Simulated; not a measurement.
Consider the formal exchange of groups at a C–O bond: `C=CO[Si](O)(O)O` + `CCF` → `C=CCCF` + `O[Si](O)(O)O`.

Calculated with an electronic-structure code (gas phase, PBE0-D4/def2-TZVP geometries, no zero-point term in ΔE). CBS: MP2 limit from def2 TZ/QZ plus the TZ coupled-cluster correction, frozen cores. This one scheme is used for every species. DFT in def2-TZVPP. B3LYP here is the variant with VWN-RPA as its local correlation; programs differ in this. Each species was taken in one conformer, which may not be the lowest.

`C=CO[Si](O)(O)O`:

```xyz
13

C    -1.860   -0.165    1.073
C    -1.152    0.941    0.896
O    -0.027    1.073    0.151
Si    0.912   -0.083   -0.534
O     0.152   -1.049   -1.601
O     2.065    0.726   -1.351
O     1.448   -1.023    0.676
H    -1.588   -1.111    0.622
H    -2.745   -0.127    1.692
H    -1.439    1.884    1.350
H    -0.004   -0.696   -2.478
H     2.431    1.509   -0.936
H     1.806   -1.880    0.441
```

`CCF`:

```xyz
8

C     0.240   -0.448    0.578
C    -0.167    0.414   -0.585
F    -1.423    0.955   -0.360
H     1.230   -0.873    0.396
H    -0.466   -1.269    0.717
H     0.280    0.137    1.498
H    -0.221   -0.162   -1.514
H     0.527    1.247   -0.730
```

`C=CCCF`:

Z-matrix (Å, degrees):
```
C
C 1 1.493
C 1 1.513 2 113.0
H 1 1.095 2 110.2 3 121.3
H 1 1.096 2 110.1 3 -120.7
C 2 1.325 1 124.6 3 -122.0
H 2 1.087 1 115.9 3 57.5
F 3 1.386 1 110.1 2 -63.4
H 3 1.094 1 111.2 2 55.7
H 3 1.094 1 111.0 2 177.6
H 6 1.084 2 121.6 1 179.7
H 6 1.086 2 121.5 1 -0.6
```

`O[Si](O)(O)O`:

```xyz
9

O     0.220    0.393   -1.568
Si    0.000    0.000    0.000
O     0.374    1.331    0.865
O     0.945   -1.200    0.571
O    -1.539   -0.524    0.131
H     0.957    0.973   -1.765
H     0.572    1.198    1.793
H     0.663   -2.096    0.379
H    -2.192   -0.075   -0.407
```

| level | ΔE (kJ/mol) | difference from CCSD(T)/CBS |
| --- | --- | --- |
| PBE-D4 | -27.0 | 11.9 |
| PBE0-D4 | -30.5 | 8.4 |
| B3LYP-D4 | -24.9 | 14.0 |
| ωB97X-V | -30.3 | 8.6 |
| ωB97M-V | -32.4 | 6.5 |
| PBE | -29.5 | 9.4 |
| r2SCAN | -28.6 | 10.3 |
| PBE0 | -32.9 | 6.0 |
| HF/def2-TZVPP | -31.7 | 7.2 |
| MP2/def2-TZVPP | -41.7 | -2.8 |
| SCS-MP2/def2-TZVPP | -38.9 | 0.0 |
| CCSD/def2-TZVPP | -38.0 | 0.9 |
| CCSD(T)/def2-TZVPP | -37.4 | 1.5 |
| HF/def2-QZVPP | -31.1 | 7.8 |
| MP2/def2-QZVPP | -42.4 | -3.5 |
| MP2/CBS(def2) | -43.2 | -4.3 |
| CCSD(T)/CBS | -38.9 | 0 |

Largest T1 diagnostic among the species: 0.012.

From PBE to PBE0 (25 % exact exchange), in def2-TZVPP and without D4, ΔE moves by −3.4 kJ/mol. In def2-TZVPP, CCSD(T) changes the Hartree–Fock value by −5.7 kJ/mol (the triples alone add +0.6 kJ/mol) and MP2 changes it by −10.0 kJ/mol. The D4 term adds +3.9 kJ/mol with B3LYP and +2.4 kJ/mol with PBE0; it sums over pairs of atoms, weighted by their polarisabilities, and B3LYP, whose exchange is more repulsive, gets the larger term.

CCSD(T)/CBS has its own doubt, a few kJ/mol and more with outer-core shells, so smaller differences from it don't rank the levels.

Wall times of runs on species here (8 to 13 atoms): PBE-D4/def2-TZVPP single point (4 runs), 1.6 to 4.8 s each on 2 to 4 threads, plus one NVIDIA H100 GPU for one of the runs; B3LYP-D4/def2-TZVPP single point (4 runs), 2 to 8 s each on 2 to 4 threads, plus one NVIDIA H100 GPU for one of the runs; B97M-V/def2-TZVPP single point (3 runs), 4.7 to 11 s each on 2 to 4 threads; CCSD(T)/def2-TZVPP single point (4 runs), 8.5 s to 2 min each on 2 to 4 threads, plus one NVIDIA H100 GPU for 2 of the runs; PBE0-D4/def2-TZVP relaxation (4 runs), 9.5 to 44 s each on 2 to 4 threads, plus one NVIDIA H100 GPU for one of the runs; PBE0-D4/def2-TZVP vibrational analysis (3 runs), 30 s to 4.1 min each on 2 to 4 threads. They ran on AMD EPYC 7R13 or Arm Neoverse V2 (where recorded). Some hosts and some GPUs were shared with other jobs. The program was a development build.
